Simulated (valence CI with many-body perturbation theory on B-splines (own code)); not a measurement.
## E1 line list for Es⁶⁵⁺

Calculated by valence CI with perturbative core correlation (CI+MBPT): six valence electrons over a frozen Dirac-Fock core [Ar] 3d10, a basis of 9 s, 9 p, 8 d, 6 f, 3 g, 1 h functions for each j, with the one-electron correlation potential Σ1, the two-electron term Σ2, the three-electron term Σ3, Breit, model QED; selected CI, second order for the rest, scaled by the run's own slope (own B-spline code, finite nucleus).

No measured spectrum was set against this ion. As an estimate, large intervals hold to a few tenths of a per cent, small ones and those within an open d or f shell to about a per cent. Among the levels kept, up to 680 cm⁻¹ of a level comes from second order outside the variational space, and about a tenth of that is noise between levels of different J, which matters for small intervals.

Lines 1 to 50 of 184 in falling wavelength, among levels below 54.816 Ry, chosen from the strongest by gf and those to the six lowest levels. Wavelengths and rates use the calculated energies. Electric multipoles are in the length gauge with retardation, E1 and E2 with the static RPA response of the core. Weak lines are less certain than strong ones. Lines between different terms over intervals too small for the method are left out, as are lines whose strength nearly cancels. The highest levels of a list are the least certain.

Levels are named by their leading jj configuration (3d3/2^4 stands for four electrons in 3d with j = 3/2), which in mixed levels can hold well under half, so a name can repeat and another be missing. Letters in brackets count levels of one name in rising energy.

| λ vac (nm) | Upper | Lower | A (s⁻¹) | log gf | Branch % |
| --- | --- | --- | --- | --- | --- |
| 189.2 | (4s 4p1/2^2 4p3/2^3) J=2 | (4s^2 4p1/2^2 4p3/2 4f5/2) J=2 | 5.16e+03 | -4.86 | 0.0 |
| 106.2 | (4s 4p1/2^2 4p3/2^3) J=2 | (4s^2 4p1/2^2 4p3/2 4f5/2) J=3 | 4.85e+03 | -5.39 | 0.0 |
| 91.86 | (4s^2 4p1/2^2 4p3/2 4f7/2) J=2 | (4s 4p1/2^2 4p3/2^3) J=1 | 6.09e+03 | -5.41 | 0.0 |
| 58.85 | (4s^2 4p1/2^2 4p3/2 4f7/2) J=3 | (4s 4p1/2^2 4p3/2^3) J=2 | 1.06e+05 | -4.41 | 0.0 |
| 55.67 | (4s^2 4p1/2 4p3/2^2 4d3/2) J=3 [b] | (4s^2 4p1/2^2 4d5/2^2) J=4 | 1.58e+04 | -5.29 | 0.0 |
| 54.11 | (4s 4p1/2^2 4p3/2^3) J=1 | (4s^2 4p1/2^2 4p3/2 4f5/2) J=1 | 1.59e+05 | -4.68 | 0.0 |
| 48.69 | (4s 4p1/2^2 4p3/2^3) J=1 | (4s^2 4p1/2^2 4p3/2 4f5/2) J=2 | 9.98e+05 | -3.97 | 0.0 |
| 38.26 | (4s^2 4p1/2^2 4p3/2 4f7/2) J=2 | (4s 4p1/2^2 4p3/2^3) J=2 | 5.75e+04 | -5.20 | 0.0 |
| 34.68 | (4s^2 4p1/2 4p3/2^2 4d3/2) J=3 [a] | (4s^2 4p1/2^2 4p3/2 4f7/2) J=2 | 2.34e+04 | -5.53 | 0.0 |
| 30.13 | (4s^2 4p1/2 4p3/2^2 4d3/2) J=2 [a] | (4s^2 4p1/2^2 4p3/2 4f7/2) J=3 | 1.11e+05 | -5.12 | 0.0 |
| 27.10 | (4s^2 4p1/2 4p3/2^2 4d3/2) J=3 [a] | (4s^2 4p1/2^2 4p3/2 4f7/2) J=4 | 9.51e+04 | -5.13 | 0.0 |
| 26.33 | (4s^2 4p1/2 4p3/2^2 4d3/2) J=3 [a] | (4s^2 4p1/2^2 4p3/2 4f7/2) J=3 | 3.08e+05 | -4.65 | 0.0 |
| 24.79 | (4s^2 4p1/2 4p3/2^2 4d3/2) J=2 [b] | (4s^2 4p1/2^2 4p3/2 4f7/2) J=2 | 4.28e+05 | -4.70 | 0.0 |
| 24.21 | (4s 4p1/2^2 4p3/2^3) J=1 | (4s^2 4p1/2^2 4d3/2 4d5/2) J=2 | 4.67e+05 | -4.91 | 0.0 |
| 18.72 | (4s^2 4p1/2 4p3/2^2 4d3/2) J=2 [a] | (4s^2 4p1/2^2 4p3/2 4f5/2) J=1 | 3.67e+06 | -4.02 | 0.0 |
| 18.64 | (4s^2 4p1/2 4p3/2^2 4d3/2) J=1 [a] | (4s^2 4p1/2^2 4p3/2 4f5/2) J=1 | 6.25e+05 | -5.01 | 0.0 |
| 18.44 | (4s^2 4p1/2 4p3/2^2 4d3/2) J=3 [a] | (4s^2 4p1/2^2 4p3/2 4f5/2) J=4 | 2.38e+05 | -5.07 | 0.0 |
| 18.03 | (4s^2 4p1/2 4p3/2^2 4d3/2) J=2 [a] | (4s^2 4p1/2^2 4p3/2 4f5/2) J=2 | 4.58e+05 | -4.95 | 0.0 |
| 17.95 | (4s^2 4p1/2 4p3/2^2 4d3/2) J=1 [a] | (4s^2 4p1/2^2 4p3/2 4f5/2) J=2 | 1.40e+06 | -4.69 | 0.0 |
| 17.13 | (4s^2 4p1/2 4p3/2^2 4d3/2) J=4 | (4s^2 4p1/2^2 4p3/2 4f5/2) J=4 | 1.74e+07 | -3.16 | 5.4 |
| 16.78 | (4s^2 4p1/2 4p3/2^2 4d3/2) J=2 [a] | (4s^2 4p1/2^2 4p3/2 4f5/2) J=3 | 5.27e+05 | -4.95 | 0.0 |
| 16.59 | (4s^2 4p1/2 4p3/2^2 4d3/2) J=3 [a] | (4s^2 4p1/2^2 4p3/2 4f5/2) J=2 | 1.91e+07 | -3.26 | 0.0 |
| 15.53 | (4s^2 4p1/2 4p3/2^2 4d3/2) J=3 [a] | (4s^2 4p1/2^2 4p3/2 4f5/2) J=3 | 2.57e+06 | -4.19 | 0.0 |
| 14.58 | (4s^2 4p1/2 4p3/2^2 4d3/2) J=4 | (4s^2 4p1/2^2 4p3/2 4f5/2) J=3 | 4.78e+07 | -2.86 | 14.7 |
| 14.35 | (4s^2 4p1/2 4p3/2^2 4d3/2) J=2 [b] | (4s^2 4p1/2^2 4p3/2 4f5/2) J=1 | 2.13e+07 | -3.48 | 0.0 |
| 13.93 | (4s^2 4p1/2 4p3/2^2 4d3/2) J=2 [b] | (4s^2 4p1/2^2 4p3/2 4f5/2) J=2 | 1.84e+07 | -3.57 | 0.0 |
| 13.68 | (4s^2 4p1/2 4p3/2^2 4d3/2) J=1 [a] | (4s^2 4p1/2^2 4d3/2 4d5/2) J=1 | 1.62e+06 | -4.87 | 0.0 |
| 13.52 | (4s^2 4p1/2 4p3/2^2 4d3/2) J=0 | (4s^2 4p1/2^2 4d3/2 4d5/2) J=1 | 2.59e+06 | -5.15 | 0.0 |
| 13.21 | (4s^2 4p1/2 4p3/2^2 4d3/2) J=3 [b] | (4s^2 4p1/2^2 4p3/2 4f5/2) J=4 | 5.04e+06 | -4.03 | 0.0 |
| 13.18 | (4s^2 4p1/2 4p3/2^2 4d3/2) J=2 [b] | (4s^2 4p1/2^2 4p3/2 4f5/2) J=3 | 2.25e+06 | -4.53 | 0.0 |
| 13.12 | (4s^2 4p1/2 4p3/2^2 4d3/2) J=2 [a] | (4s^2 4p1/2^2 4d3/2 4d5/2) J=2 | 2.26e+06 | -4.54 | 0.0 |
| 13.08 | (4s^2 4p1/2 4p3/2^2 4d3/2) J=1 [a] | (4s^2 4p1/2^2 4d3/2 4d5/2) J=2 | 2.00e+06 | -4.81 | 0.0 |
| 12.98 | (4s^2 4p1/2 4p3/2^3) J=2 | (4s^2 4p1/2^2 4p3/2 4d5/2) J=1 | 2.44e+06 | -4.51 | 0.4 |
| 12.34 | (4s^2 4p1/2 4p3/2^2 4d3/2) J=3 [a] | (4s^2 4p1/2^2 4d3/2 4d5/2) J=2 | 1.02e+06 | -4.79 | 0.0 |
| 12.29 | (4s^2 4p1/2 4p3/2^2 4d3/2) J=2 [a] | (4s^2 4p1/2^2 4d3/2 4d5/2) J=3 | 3.53e+05 | -5.40 | 0.0 |
| 12.24 | (4s^2 4p1/2 4p3/2^2 4d3/2) J=3 [b] | (4s^2 4p1/2^2 4p3/2 4f5/2) J=2 | 3.05e+06 | -4.32 | 0.0 |
| 12.22 | (4s^2 4p1/2 4p3/2^2 4d3/2) J=2 [c] | (4s^2 4p1/2^2 4p3/2 4f5/2) J=1 | 1.17e+07 | -3.88 | 0.0 |
| 12.19 | (4s^2 4p1/2 4p3/2^3) J=2 | (4s^2 4p1/2^2 4p3/2 4d5/2) J=3 | 6.24e+05 | -5.16 | 0.1 |
| 11.92 | (4s^2 4p1/2 4p3/2^2 4d3/2) J=2 [c] | (4s^2 4p1/2^2 4p3/2 4f5/2) J=2 | 2.44e+06 | -4.59 | 0.0 |
| 11.90 | (4s^2 4p1/2 4p3/2^2 4d3/2) J=1 [b] | (4s^2 4p1/2^2 4p3/2 4f5/2) J=1 | 3.94e+06 | -4.60 | 0.0 |
| 11.65 | (4s^2 4p1/2 4p3/2^2 4d3/2) J=3 [b] | (4s^2 4p1/2^2 4p3/2 4f5/2) J=3 | 8.56e+06 | -3.91 | 0.0 |
| 11.62 | (4s^2 4p1/2 4p3/2^2 4d3/2) J=1 [b] | (4s^2 4p1/2^2 4p3/2 4f5/2) J=2 | 2.43e+06 | -4.83 | 0.0 |
| 11.61 | (4s^2 4p1/2 4p3/2^2 4d3/2) J=3 [a] | (4s^2 4p1/2^2 4d3/2 4d5/2) J=3 | 8.81e+05 | -4.90 | 0.0 |
| 11.36 | (4s^2 4p1/2 4p3/2^2 4d3/2) J=2 [c] | (4s^2 4p1/2^2 4p3/2 4f5/2) J=3 | 1.07e+06 | -4.98 | 0.0 |
| 11.22 | (4s^2 4p1/2 4p3/2^3) J=1 | (4s^2 4p1/2^2 4p3/2 4d5/2) J=2 | 6.51e+06 | -4.43 | 0.6 |
| 11.07 | (4s^2 4p1/2 4p3/2^2 4d3/2) J=4 | (4s^2 4p1/2^2 4d3/2 4d5/2) J=3 | 2.25e+06 | -4.43 | 0.7 |
| 10.85 | (4s^2 4p1/2 4p3/2^2 4d3/2) J=1 [c] | (4s^2 4p1/2^2 4p3/2 4f5/2) J=1 | 3.05e+06 | -4.79 | 0.0 |
| 10.81 | (4s^2 4p1/2 4p3/2^2 4d3/2) J=2 [b] | (4s^2 4p1/2^2 4d3/2 4d5/2) J=2 | 5.65e+05 | -5.31 | 0.0 |
| 10.63 | (4s^2 4p1/2 4p3/2^3) J=2 | (4s^2 4p1/2^2 4p3/2 4d5/2) J=2 | 1.22e+07 | -3.99 | 1.9 |
| 10.61 | (4s^2 4p1/2 4p3/2^2 4d3/2) J=1 [c] | (4s^2 4p1/2^2 4p3/2 4f5/2) J=2 | 1.58e+07 | -4.10 | 0.0 |

Run time: the calculation behind this took 13 min of wall time on one thread of Intel Xeon at 2.3 GHz. The host was shared, so the time is rough.
